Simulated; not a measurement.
Isolated molecules relaxed with PBE0-D4/def2-TZVP; ΔE leaves out vibrations. CCSD(T)/CBS adds triple-zeta CCSD(T) − MP2 to the extrapolated MP2 energy (def2 sets, frozen cores). This one scheme is used for every species. Functionals use def2-TZVPP. B3LYP here is the variant with VWN-RPA as its local correlation; programs differ in this. Each species was taken in one conformer, which may not be the lowest.

`F[CH]([AlH2])[SiH3]` + NH₃ → `N[CH]([AlH2])[SiH3]` + H–F  (substitution at a C–F bond)

`F[CH]([AlH2])[SiH3]`:

```xyz
10

F    -1.757    0.875    0.193
C    -0.612    0.091    0.459
Al   -0.672   -1.605   -0.559
Si    0.933    1.129    0.136
H    -0.613   -0.139    1.535
H    -1.820   -1.847   -1.620
H     0.473   -2.666   -0.277
H     1.077    1.403   -1.320
H     0.883    2.423    0.864
H     2.108    0.336    0.589
```

NH₃:

Z-matrix (Å, degrees):
```
N
H 1 1.013
H 1 1.013 2 107.1
H 1 1.013 2 107.1 3 -114.5
```

`N[CH]([AlH2])[SiH3]`:

Z-matrix (Å, degrees):
```
C
Al 1 1.963
Si 1 1.878 2 106.6
N 1 1.464 2 112.1 3 118.0
H 1 1.107 2 107.4 3 -114.3
H 2 1.587 1 119.4 3 53.2
H 2 1.588 1 119.1 3 -128.2
H 3 1.492 1 110.7 2 47.7
H 3 1.489 1 110.6 2 -72.2
H 3 1.491 1 110.6 2 167.0
H 4 1.012 1 112.3 2 174.3
H 4 1.011 1 113.1 2 51.7
```

H–F:

Cartesian coordinates in Å:
```
F -0.179 0.339 -0.254
H 0.179 -0.339 0.254
```

```csv
level,ΔE (eV)
B3LYP-D4,-0.17
ωB97X-V,-0.19
B2PLYP,-0.19
PBE0,-0.23
SCS-MP2/def2-TZVPP,-0.31
CCSD(T)/def2-TZVPP,-0.30
HF/def2-QZVPP,-0.10
CCSD/CBS(def2),-0.29
```

What does CCSD(T)/CBS give? (Estimate.)

The calculation gave: -0.31 eV. The listed levels differ from it by 0.14, 0.12, 0.12, 0.08, 0.00, 0.01, 0.21, 0.02 eV.

Largest T1 diagnostic among the species: 0.012.

In def2-TZVPP, CCSD(T) changes the Hartree–Fock value by −0.20 eV (the triples alone add −0.02 eV) and MP2 changes it by −0.31 eV. The D4 term adds −0.08 eV with B3LYP and −0.05 eV with PBE0; it sums over pairs of atoms, weighted by their polarisabilities, and B3LYP, whose exchange is more repulsive, gets the larger term. From PBE to PBE0 (25 % exact exchange), in def2-TZVPP and without D4, ΔE moves by −0.07 eV.

CCSD(T)/CBS has its own doubt, a few kJ/mol and more with outer-core shells, so smaller differences from it don't rank the levels.

Wall times of runs on species here (2 to 12 atoms): PBE0-D4/def2-TZVPP single point (4 runs), 0.15 to 4.5 s each on 2 to 4 threads; B3LYP-D4/def2-TZVPP single point (4 runs), 0.25 to 7 s each on 2 to 4 threads; CCSD(T)/def2-QZVPP single point (2 runs), 0.75 to 10 s each on 2 threads; PBE0-D4/def2-TZVP vibrational analysis (3 runs), 1.2 s to 3 min each on 2 threads; MP2/def2-QZVPP single point (2 runs), 27 to 28 s each on 2 to 4 threads; CCSD(T)/def2-TZVPP single point (4 runs), 0.25 s to 1.9 min each on 2 to 4 threads. They ran on AMD EPYC 7R13 or Arm Neoverse V1 (where recorded). Some hosts were shared with other jobs. The program was a development build.
